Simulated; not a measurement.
Species: GaNH$_{5}$F, charge 0, singlet. GaNH5F (SMILES N.[F][GaH2]).
B3LYP-D3(BJ)/def2-TZVP minimum from the program:
```
N
H 1 1.0142
H 1 1.0142 2 108.81
H 1 1.0176 2 108.78 3 -118.36
Ga 1 2.1540 2 114.91 3 130.44
F 5 1.8126 1 88.17 2 116.30
H 5 1.5689 6 112.84 4 103.59
H 5 1.5689 7 127.23 6 -148.09
```
Charge 0, spin multiplicity 1.

Wanted: atomisation energy (electronic, to ground-state atoms), in kcal/mol. UHF or UKS for unpaired electrons; spin-orbit terms are left out. Correlated methods leave the cores frozen (noble-gas shells, and filled d and f shells in the p block). No relativity. CBS(X,Y): correlation extrapolated as X^-3, Hartree-Fock from the larger set. A bracket is a step between two methods taken in the basis named. Double hybrids freeze cores in their MP2 part. For partners of very few electrons the exact lower level stands in for a higher one.

CCSD(T)/CBS(cc-pVTZ,cc-pVQZ) + [CCSDT(Q) - CCSD(T)]/cc-pVDZ gives 576.4 kcal/mol.

How far off this value is PBE/def2-TZVPD, in which direction, and how far these levels: B3LYP/def2-TZVPD, wB97M-V/def2-TZVPD, B2PLYP/def2-TZVPD, CCSD(T)/CBS(cc-pVTZ,cc-pVQZ)?

PBE gives 570.7 kcal/mol, 5.7 kcal/mol below it. Differences of the others: B3LYP/def2-TZVPD -10.6; wB97M-V/def2-TZVPD -4.8; B2PLYP/def2-TZVPD -13.1; CCSD(T)/CBS(cc-pVTZ,cc-pVQZ) -0.6 kcal/mol.
